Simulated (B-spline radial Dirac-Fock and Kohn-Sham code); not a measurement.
# The L2-M23M23 Auger spectrum of No¹⁸⁺

System: No¹⁸⁺, [Xe] 4f14 5d10 5f4 6s2.

Input file task.json (cfg lists n, l and occupation; rrms is the nuclear radius in fm):

```json
{"items": [{
  "Z": 102,
  "q": 18,
  "cfg": [[1, 0, 2], [2, 0, 2], [2, 1, 6], [3, 0, 2], [3, 1, 6], [3, 2, 10], [4, 0, 2], [4, 1, 6], [4, 2, 10], [4, 3, 14], [5, 0, 2], [5, 1, 6], [5, 2, 10], [5, 3, 4], [6, 0, 2]],
  "A": 259,
  "rrms": 5.8989,
  "do": ["binding", "quiet", "double"]
}]}
```

Command: `python xray_run.py task.json out`

Level of theory: ΔSCF Dirac-Fock with Breit, self-energy and vacuum polarisation, finite nucleus, configuration average; a radial B-spline solver. The two-hole levels come from diagonalising the Coulomb interaction among the jj configurations; intensities are independent-particle Coulomb rates. Kinetic energies are from the vacuum level. The model has no electron correlation. Open outer shells are spectators and are not coupled to the holes.

| kinetic energy (eV) | J | leading jj holes (weight) | leading LS term (weight) | intensity (%) |
| --- | --- | --- | --- | --- |
| 13215.4 | 0 | M2M2 (1.00) | ³P0 (0.66) | 31.0 |
| 14761.3 | 2 | M2M3 (1.00) | ¹D2 (0.67) | 46.5 |
| 14774.9 | 1 | M2M3 (1.00) | ³P1 (1.00) | 21.6 |
| 16276.4 | 0 | M3M3 (1.00) | ¹S0 (0.66) | 0.5 |
| 16304.4 | 2 | M3M3 (1.00) | ³P2 (0.67) | 0.4 |

The strongest line, by its leading LS label ¹D2, lies at 14761.3 eV. The mean weight of the leading component is 1.00 in jj and 0.73 in LS coupling, so jj labels describe these levels better.

Values without a named source are computed, but for edge energies of neutral atoms, which are taken from tables.
